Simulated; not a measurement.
**Nudged elastic band run: BFH6O2Si**

Input file:

```yaml
crystal:
  periodic: [false, false, false]
  atoms:
    - { symbol: B, position_ang: [0.043814, -1.083248, -0.459476] }
    - { symbol: F, position_ang: [-0.600584, -2.234143, -0.717275] }
    - { symbol: O, position_ang: [1.372824, -1.006025, -0.628928] }
    - { symbol: H, position_ang: [1.757937, -1.814492, -0.931339] }
    - { symbol: O, position_ang: [-0.651281, -0.013886, -0.031548] }
    - { symbol: H, position_ang: [-1.578381, -0.179536, 0.052143] }
    - { symbol: Si, position_ang: [-0.004336, 3.092756, 1.31385] }
    - { symbol: H, position_ang: [0.183234, 4.442851, 1.914702] }
    - { symbol: H, position_ang: [0.711978, 3.037395, 0.015885] }
    - { symbol: H, position_ang: [-1.459388, 2.869825, 1.104416] }
    - { symbol: H, position_ang: [0.533581, 2.072801, 2.248567] }
basis:
  gaussian: { orbitals: cc-pVDZ }
hamiltonian:
  xc: hf
neb:
  order_check: false
  images: 5
  f_tol: 0.05
  max_iterations: 60
  final_atoms:
    - { symbol: B, position_ang: [-0.13652993, 0.60201675, -0.4147249] }
    - { symbol: F, position_ang: [1.00637109, -0.16332425, 2.81468747] }
    - { symbol: O, position_ang: [0.37411994, -0.52252716, 0.19557525] }
    - { symbol: H, position_ang: [0.42473286, -1.30972368, -0.32894096] }
    - { symbol: O, position_ang: [-0.5486594, 0.58611084, -1.70448358] }
    - { symbol: H, position_ang: [-0.46925902, -0.23750531, -2.16500242] }
    - { symbol: Si, position_ang: [-0.26931702, 2.33359129, 0.67898771] }
    - { symbol: H, position_ang: [1.07120812, 2.72576537, 1.19141436] }
    - { symbol: H, position_ang: [-0.79617248, 3.43334435, -0.17471684] }
    - { symbol: H, position_ang: [-1.18773997, 2.14355707, 1.83408792] }
    - { symbol: H, position_ang: [0.8406438, -0.40700726, 1.954113] }
  initial_path:
    images:
      - { positions_ang: [[0.043814, -1.083248, -0.459476], [-0.600584, -2.234143, -0.717275], [1.372824, -1.006025, -0.628928], [1.757937, -1.814492, -0.931339], [-0.651281, -0.013886, -0.031548], [-1.578381, -0.179536, 0.052143], [-0.004336, 3.092756, 1.31385], [0.183234, 4.442851, 1.914702], [0.711978, 3.037395, 0.015885], [-1.459388, 2.869825, 1.104416], [0.533581, 2.072801, 2.248567]] }
      - { positions_ang: [[0.03187124, -0.72737738, -0.29333323], [-0.39699197, -1.46894605, 0.09087363], [1.32457956, -0.68265205, -0.64177787], [1.68439294, -1.53995484, -0.88050105], [-0.83884803, -0.02940699, -0.2420699], [-1.62385748, -0.42025799, -0.10352352], [0.02648643, 2.77801898, 1.09226762], [0.34407559, 3.71426051, 1.93831986], [0.7790888, 2.9888941, -0.08897996], [-1.39372493, 2.81426669, 0.95520928], [0.37232584, 1.75745302, 2.05451214]] }
      - { positions_ang: [[0.01992849, -0.37150675, -0.12719046], [-0.19339993, -0.7037491, 0.89902225], [1.27633512, -0.35927911, -0.65462774], [1.61084888, -1.26541767, -0.82966309], [-1.02641506, -0.04492799, -0.45259179], [-1.66933395, -0.66097999, -0.25919004], [0.05730886, 2.46328196, 0.87068524], [0.50491717, 2.98567003, 1.96193772], [0.8461996, 2.9403932, -0.19384493], [-1.32806187, 2.75870837, 0.80600257], [0.21107068, 1.44210503, 1.86045728]] }
      - { positions_ang: [[0.00798573, -0.01563613, 0.03895231], [0.0101921, 0.06144785, 1.70717088], [1.22809069, -0.03590616, -0.66747761], [1.53730482, -0.99088051, -0.77882514], [-1.21398209, -0.06044898, -0.66311369], [-1.71481043, -0.90170198, -0.41485656], [0.0881313, 2.14854495, 0.64910286], [0.66575876, 2.25707954, 1.98555559], [0.9133104, 2.8918923, -0.29870989], [-1.2623988, 2.70315006, 0.65679585], [0.04981552, 1.12675705, 1.66640242]] }
      - { positions_ang: [[-0.04018616, 0.19024816, -0.11227343], [0.34225177, -0.01347618, 2.07634307], [0.94343377, -0.19811316, -0.37979333], [1.1664475, -1.09716157, -0.62886375], [-0.99220786, 0.15507096, -1.01023699], [-1.29962662, -0.68030309, -0.99823852], [-0.03101814, 2.21022706, 0.65906448], [0.80090855, 2.41330815, 1.72084185], [0.34348278, 3.07237632, -0.25737887], [-1.23751252, 2.51661906, 1.04922654], [0.31342495, 0.61550228, 1.76230594]] }
      - { positions_ang: [[-0.08835805, 0.39613245, -0.26349916], [0.67431143, -0.08840022, 2.44551527], [0.65877686, -0.36032016, -0.09210904], [0.79559018, -1.20344263, -0.47890236], [-0.77043363, 0.3705909, -1.35736028], [-0.88444282, -0.4589042, -1.58162047], [-0.15016758, 2.27190918, 0.66902609], [0.93605833, 2.56953676, 1.4561281], [-0.22634485, 3.25286033, -0.21604785], [-1.21262624, 2.33008807, 1.44165723], [0.57703438, 0.10424751, 1.85820947]] }
      - { positions_ang: [[-0.13652993, 0.60201675, -0.4147249], [1.00637109, -0.16332425, 2.81468747], [0.37411994, -0.52252716, 0.19557525], [0.42473286, -1.30972368, -0.32894096], [-0.5486594, 0.58611084, -1.70448358], [-0.46925902, -0.23750531, -2.16500242], [-0.26931702, 2.33359129, 0.67898771], [1.07120812, 2.72576537, 1.19141436], [-0.79617248, 3.43334435, -0.17471684], [-1.18773997, 2.14355707, 1.83408792], [0.8406438, -0.40700726, 1.954113]] }
```

Command:

```bash
$ dft run input.yaml --threads 2 --pin off --max-ram 3072MiB --backend cpu --events-out ev --progress --plain --runs-dir out
```

Output, in part (warnings, iteration lines):

```
NEB end point (image 0): max|allowed force component| = 9.351e-3 eV/Å (the criterion of neb.relax_end_points is 1.000e-2)
NEB end point (image 6): max|allowed force component| = 2.269e-2 eV/Å (the criterion of neb.relax_end_points is 1.000e-2)
NEB iter   1: max|band force component| = 6.489e1 eV/Å  barrier→ = 16.5143 eV  barrier← = 14.6667 eV  Δτ_max = 0.1992 Å  (243 SCF iters)
NEB iter   2: max|band force component| = 1.445e1 eV/Å  barrier→ = 5.2718 eV  barrier← = 3.4241 eV  Δτ_max = 0.2000 Å  (191 SCF iters)
NEB iter   3: max|band force component| = 8.203e0 eV/Å  barrier→ = 4.6550 eV  barrier← = 2.8073 eV  Δτ_max = 0.1997 Å  (164 SCF iters)
NEB iter   4: max|band force component| = 3.079e0 eV/Å  barrier→ = 4.2469 eV  barrier← = 2.3992 eV  Δτ_max = 0.1984 Å  (177 SCF iters)
NEB iter   5: max|band force component| = 2.539e0 eV/Å  barrier→ = 3.6267 eV  barrier← = 1.7790 eV  Δτ_max = 0.1039 Å  (175 SCF iters)
NEB iter   6: max|band force component| = 3.795e0 eV/Å  barrier→ = 3.3339 eV  barrier← = 1.4863 eV  Δτ_max = 0.0504 Å  (165 SCF iters)
NEB iter   7: max|band force component| = 2.394e0 eV/Å  barrier→ = 3.1905 eV  barrier← = 1.3428 eV  Δτ_max = 0.1014 Å  (167 SCF iters)
NEB iter   8: max|band force component| = 1.009e0 eV/Å  barrier→ = 2.8815 eV  barrier← = 1.0338 eV  Δτ_max = 0.2000 Å  (167 SCF iters)
NEB iter   9: max|band force component| = 7.401e-1 eV/Å  barrier→ = 2.4822 eV  barrier← = 0.6345 eV  Δτ_max = 0.2000 Å  (164 SCF iters)
NEB iter  10: max|band force component| = 8.113e-1 eV/Å  barrier→ = 2.2251 eV  barrier← = 0.3774 eV  Δτ_max = 0.1001 Å  (163 SCF iters)
NEB iter  11: max|band force component| = 4.293e-1 eV/Å  barrier→ = 2.1442 eV  barrier← = 0.2965 eV  CI = image 3  Δτ_max = 0.1982 Å  (166 SCF iters)
NEB iter  12: max|band force component| = 7.253e-1 eV/Å  barrier→ = 2.1437 eV  barrier← = 0.2960 eV  CI = image 3  Δτ_max = 0.1001 Å  (165 SCF iters)
NEB iter  13: max|band force component| = 9.256e-1 eV/Å  barrier→ = 2.0994 eV  barrier← = 0.2517 eV  CI = image 3  Δτ_max = 0.0997 Å  (168 SCF iters)
NEB iter  14: max|band force component| = 7.802e-1 eV/Å  barrier→ = 2.0635 eV  barrier← = 0.2158 eV  CI = image 3  Δτ_max = 0.1985 Å  (170 SCF iters)
NEB iter  15: max|band force component| = 7.181e-1 eV/Å  barrier→ = 2.0457 eV  barrier← = 0.1981 eV  CI = image 4  Δτ_max = 0.1987 Å  (168 SCF iters)
NEB iter  16: max|band force component| = 3.757e-1 eV/Å  barrier→ = 2.0460 eV  barrier← = 0.1984 eV  CI = image 4  Δτ_max = 0.2000 Å  (169 SCF iters)
NEB iter  17: max|band force component| = 8.207e-1 eV/Å  barrier→ = 2.0461 eV  barrier← = 0.1984 eV  CI = image 4  Δτ_max = 0.0992 Å  (169 SCF iters)
NEB iter  18: max|band force component| = 3.160e-1 eV/Å  barrier→ = 2.0494 eV  barrier← = 0.2018 eV  CI = image 4  Δτ_max = 0.2000 Å  (167 SCF iters)
NEB iter  19: max|band force component| = 7.523e0 eV/Å  barrier→ = 2.7780 eV  barrier← = 0.9303 eV  CI = image 3  Δτ_max = 0.1012 Å  (175 SCF iters)
NEB iter  20: max|band force component| = 7.378e0 eV/Å  barrier→ = 2.6603 eV  barrier← = 0.8126 eV  CI = image 3  Δτ_max = 0.1955 Å  (166 SCF iters)
NEB iter  21: max|band force component| = 7.641e0 eV/Å  barrier→ = 2.4882 eV  barrier← = 0.6406 eV  CI = image 3  Δτ_max = 0.1927 Å  (167 SCF iters)
NEB iter  22: max|band force component| = 7.724e0 eV/Å  barrier→ = 2.4500 eV  barrier← = 0.6023 eV  CI = image 3  Δτ_max = 0.1955 Å  (174 SCF iters)
NEB iter  23: max|band force component| = 6.051e0 eV/Å  barrier→ = 2.3394 eV  barrier← = 0.4917 eV  CI = image 3  Δτ_max = 0.2000 Å  (166 SCF iters)
NEB iter  24: max|band force component| = 5.453e0 eV/Å  barrier→ = 2.3831 eV  barrier← = 0.5354 eV  CI = image 3  Δτ_max = 0.1946 Å  (166 SCF iters)
NEB iter  25: max|band force component| = 4.567e0 eV/Å  barrier→ = 2.4472 eV  barrier← = 0.5995 eV  CI = image 3  Δτ_max = 0.0800 Å  (165 SCF iters)
NEB iter  26: max|band force component| = 4.006e0 eV/Å  barrier→ = 2.5045 eV  barrier← = 0.6568 eV  CI = image 3  Δτ_max = 0.0403 Å  (172 SCF iters)
NEB iter  27: max|band force component| = 3.874e0 eV/Å  barrier→ = 2.5274 eV  barrier← = 0.6797 eV  CI = image 3  Δτ_max = 0.0802 Å  (170 SCF iters)
NEB iter  28: max|band force component| = 3.511e0 eV/Å  barrier→ = 2.5930 eV  barrier← = 0.7453 eV  CI = image 3  Δτ_max = 0.1503 Å  (167 SCF iters)
NEB iter  29: max|band force component| = 3.256e0 eV/Å  barrier→ = 2.6812 eV  barrier← = 0.8335 eV  CI = image 3  Δτ_max = 0.1973 Å  (168 SCF iters)
NEB iter  30: max|band force component| = 2.820e0 eV/Å  barrier→ = 2.7309 eV  barrier← = 0.8832 eV  CI = image 3  Δτ_max = 0.1960 Å  (176 SCF iters)
NEB iter  31: max|band force component| = 3.071e0 eV/Å  barrier→ = 2.7674 eV  barrier← = 0.9197 eV  CI = image 3  Δτ_max = 0.1990 Å  (166 SCF iters)
NEB iter  32: max|band force component| = 3.454e0 eV/Å  barrier→ = 2.8238 eV  barrier← = 0.9761 eV  CI = image 3  Δτ_max = 0.1962 Å  (168 SCF iters)
NEB iter  33: max|band force component| = 3.770e0 eV/Å  barrier→ = 2.9290 eV  barrier← = 1.0813 eV  CI = image 3  Δτ_max = 0.1962 Å  (168 SCF iters)
NEB iter  34: max|band force component| = 3.681e0 eV/Å  barrier→ = 3.0569 eV  barrier← = 1.2092 eV  CI = image 3  Δτ_max = 0.2000 Å  (176 SCF iters)
NEB iter  35: max|band force component| = 3.823e0 eV/Å  barrier→ = 3.1527 eV  barrier← = 1.3050 eV  CI = image 3  Δτ_max = 0.2000 Å  (170 SCF iters)
NEB iter  36: max|band force component| = 4.582e0 eV/Å  barrier→ = 3.2693 eV  barrier← = 1.4217 eV  CI = image 3  Δτ_max = 0.2000 Å  (170 SCF iters)
NEB iter  37: max|band force component| = 4.771e0 eV/Å  barrier→ = 3.3052 eV  barrier← = 1.4575 eV  CI = image 3  Δτ_max = 0.2000 Å  (169 SCF iters)
NEB iter  38: max|band force component| = 4.773e0 eV/Å  barrier→ = 3.2285 eV  barrier← = 1.3809 eV  CI = image 3  Δτ_max = 0.2000 Å  (168 SCF iters)
NEB iter  39: max|band force component| = 4.169e0 eV/Å  barrier→ = 2.9662 eV  barrier← = 1.1185 eV  CI = image 3  Δτ_max = 0.2000 Å  (169 SCF iters)
NEB iter  40: max|band force component| = 3.270e0 eV/Å  barrier→ = 2.7518 eV  barrier← = 0.9041 eV  CI = image 3  Δτ_max = 0.1986 Å  (166 SCF iters)
NEB iter  41: max|band force component| = 3.388e0 eV/Å  barrier→ = 2.7402 eV  barrier← = 0.8926 eV  CI = image 2  Δτ_max = 0.2000 Å  (173 SCF iters)
NEB iter  42: max|band force component| = 2.571e0 eV/Å  barrier→ = 2.3716 eV  barrier← = 0.5239 eV  CI = image 3  Δτ_max = 0.2000 Å  (174 SCF iters)
NEB iter  43: max|band force component| = 3.639e0 eV/Å  barrier→ = 2.7784 eV  barrier← = 0.9307 eV  CI = image 2  Δτ_max = 0.1994 Å  (168 SCF iters)
NEB iter  44: max|band force component| = 1.698e0 eV/Å  barrier→ = 2.1329 eV  barrier← = 0.2852 eV  CI = image 3  Δτ_max = 0.1999 Å  (163 SCF iters)
NEB iter  45: max|band force component| = 3.276e0 eV/Å  barrier→ = 2.8124 eV  barrier← = 0.9647 eV  CI = image 2  Δτ_max = 0.1987 Å  (175 SCF iters)
NEB iter  46: max|band force component| = 2.113e0 eV/Å  barrier→ = 2.0934 eV  barrier← = 0.2457 eV  CI = image 2  Δτ_max = 0.2000 Å  (164 SCF iters)
NEB iter  47: max|band force component| = 2.268e0 eV/Å  barrier→ = 1.9488 eV  barrier← = 0.1011 eV  CI = image 5  Δτ_max = 0.1992 Å  (164 SCF iters)
NEB iter  48: max|band force component| = 3.244e0 eV/Å  barrier→ = 2.1790 eV  barrier← = 0.3313 eV  CI = image 2  Δτ_max = 0.2000 Å  (167 SCF iters)
NEB iter  49: max|band force component| = 2.617e0 eV/Å  barrier→ = 1.9579 eV  barrier← = 0.1103 eV  CI = image 5  Δτ_max = 0.1996 Å  (161 SCF iters)
NEB iter  50: max|band force component| = 3.918e0 eV/Å  barrier→ = 2.5395 eV  barrier← = 0.6918 eV  CI = image 2  Δτ_max = 0.2000 Å  (163 SCF iters)
NEB iter  51: max|band force component| = 2.787e0 eV/Å  barrier→ = 2.1602 eV  barrier← = 0.3125 eV  CI = image 2  Δτ_max = 0.2000 Å  (165 SCF iters)
NEB iter  52: max|band force component| = 3.153e0 eV/Å  barrier→ = 1.9582 eV  barrier← = 0.1105 eV  CI = image 5  Δτ_max = 0.2000 Å  (164 SCF iters)
NEB iter  53: max|band force component| = 3.244e0 eV/Å  barrier→ = 2.5412 eV  barrier← = 0.6935 eV  CI = image 2  Δτ_max = 0.1980 Å  (163 SCF iters)
NEB iter  54: max|band force component| = 2.695e0 eV/Å  barrier→ = 1.9640 eV  barrier← = 0.1164 eV  CI = image 5  Δτ_max = 0.1999 Å  (163 SCF iters)
NEB iter  55: max|band force component| = 3.124e0 eV/Å  barrier→ = 2.4364 eV  barrier← = 0.5887 eV  CI = image 2  Δτ_max = 0.2000 Å  (165 SCF iters)
NEB iter  56: max|band force component| = 3.436e0 eV/Å  barrier→ = 1.9702 eV  barrier← = 0.1225 eV  CI = image 5  Δτ_max = 0.1995 Å  (164 SCF iters)
NEB iter  57: max|band force component| = 3.461e0 eV/Å  barrier→ = 2.5983 eV  barrier← = 0.7506 eV  CI = image 2  Δτ_max = 0.2000 Å  (163 SCF iters)
NEB iter  58: max|band force component| = 3.551e0 eV/Å  barrier→ = 1.9663 eV  barrier← = 0.1186 eV  CI = image 5  Δτ_max = 0.1980 Å  (164 SCF iters)
NEB iter  59: max|band force component| = 3.730e0 eV/Å  barrier→ = 2.9383 eV  barrier← = 1.0906 eV  CI = image 2  Δτ_max = 0.2000 Å  (165 SCF iters)
NEB iter  60: max|band force component| = 3.617e0 eV/Å  barrier→ = 2.1262 eV  barrier← = 0.2785 eV  CI = image 2  Δτ_max = 0.2000 Å  (166 SCF iters)
Error: NEB band did not converge after 60 iterations: max|band force component| = 3.62e0 eV/Å (threshold 5.0e-2); raise `neb.max_iterations` in a new run, which can start from the last band evaluated (`neb.initial_path`, with `crystal.atoms` and `neb.final_atoms` set to its first and last images), …
```

It did not converge within its limit. The band didn't meet its force threshold, so its energies are provisional: the largest band force was still 3.62 eV/Å, and over the last iterations the top moved between 1.97 and 2.94 eV. Neighbouring images lie up to 4.7 Å apart, so the band is torn or far too coarse. Inner images lie below an end point, which means an intermediate or an end that isn't the lowest structure nearby. The orbitals stay closed-shell, which can raise the energy where a bond breaks towards radicals; this wasn't checked here.

Final band (atoms are numbered from 1 in the order of the input):

```
image  path coordinate (Å)  energy (kcal/mol)  B1–F2 (Å)  Si7–H11 (Å)  B1–Si7 (Å)
    0                 0.00                0.0       1.34         1.48        4.54
    1                 3.70                0.6       1.34         1.49        3.97
    2                 7.39               49.0       1.39         1.64        3.16
    3                12.04               41.2       3.97         4.80        2.06
    4                16.69               42.7       3.55         3.28        2.05
    5                21.34               45.3       3.33         4.14        2.05
    6                25.99               42.6       3.51         3.22        2.05
```

The run took 4.1 min on 2 threads of Intel(R) Xeon(R) 6975P-C (Granite Rapids), with other jobs on the host, peak memory 0.23 GiB.
